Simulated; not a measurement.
A nudged elastic band was laid between two geometries of C₃H₁₂NPSi (18 atoms, charge 0, multiplicity 1).

Level of theory: UKS PBE/STO-3G.

```yaml
movable_images: 9
climbing_image: yes
spring: 5.0 eV/Å²
optimiser: quadratic models (default)
start_path: through a guess of the saddle point
force_threshold: 0.2 eV/Å
iteration_limit: 11
end_points: relaxed
```

First end point:

```xyz
18
Properties=species:S:1:pos:R:3
C 0.759 -0.604 1.659
C 0.689 0.081 0.258
C 1.773 -0.511 -0.697
Si -1.041 -0.068 -0.539
N -0.859 0.551 -2.229
P -2.668 0.916 0.665
H 0.022 -0.169 2.361
H 0.557 -1.690 1.579
H 1.766 -0.482 2.104
H 0.918 1.159 0.402
H 1.697 -0.054 -1.702
H 1.643 -1.604 -0.809
H 2.791 -0.328 -0.300
H -1.382 -1.480 -0.683
H -0.774 1.612 -2.171
H -1.810 0.444 -2.699
H -1.836 2.017 1.011
H -2.282 0.221 1.843
```

Last end point:

```xyz
18
Properties=species:S:1:pos:R:3
C 0.933 -0.461 1.743
C 0.617 -0.114 0.253
C 1.697 -0.788 -0.656
Si -1.201 -0.716 -0.220
N -1.122 0.428 -1.910
P -2.221 1.192 0.575
H 0.231 0.049 2.431
H 0.847 -1.551 1.921
H 1.961 -0.158 2.026
H 0.744 0.987 0.144
H 1.553 -0.539 -1.727
H 1.653 -1.891 -0.567
H 2.723 -0.471 -0.381
H -0.166 0.687 -2.289
H -1.586 1.320 -1.509
H -1.693 0.104 -2.741
H -1.610 1.314 1.845
H -3.399 0.621 1.114
```

Q: Which bonds break or form, and what moves?

A: Bonds broken: Si4–H14. Bonds formed: N5–H14.

Q: What energy profile does the band end with?

A: It did not converge within its limit. The highest image is number 5 of 0 to 10, 3.03 eV above the first end and 1.15 eV above the last; the last end lies 1.88 eV above the first. The band didn't meet its force threshold, so its energies are provisional: the largest band force was still 0.87 eV/Å, and over the last iterations the top moved between 3.03 and 3.19 eV. The orbitals stay closed-shell, which can raise the energy where a bond breaks towards radicals; this wasn't checked here. Limits of this set-up: minimal basis.

| image | path coordinate (Å) | energy (eV) | Si4–H14 (Å) | N5–H14 (Å) |
| --- | --- | --- | --- | --- |
| 0 | 0.00 | 0.00 | 1.46 | 2.61 |
| 1 | 0.70 | 0.00 | 1.46 | 2.60 |
| 2 | 1.40 | 0.01 | 1.46 | 2.59 |
| 3 | 2.09 | 0.43 | 1.46 | 2.30 |
| 4 | 2.79 | 2.30 | 1.48 | 1.79 |
| 5 | 3.49 | 3.03 | 1.76 | 1.16 |
| 6 | 4.24 | 2.12 | 2.41 | 1.06 |
| 7 | 4.99 | 1.94 | 2.66 | 1.06 |
| 8 | 5.73 | 1.92 | 2.66 | 1.06 |
| 9 | 6.49 | 1.90 | 2.66 | 1.06 |
| 10 | 7.24 | 1.88 | 2.71 | 1.06 |

Run time: 10 min on 1 thread of Arm Neoverse V2, on a shared host, peak memory 0.14 GiB.
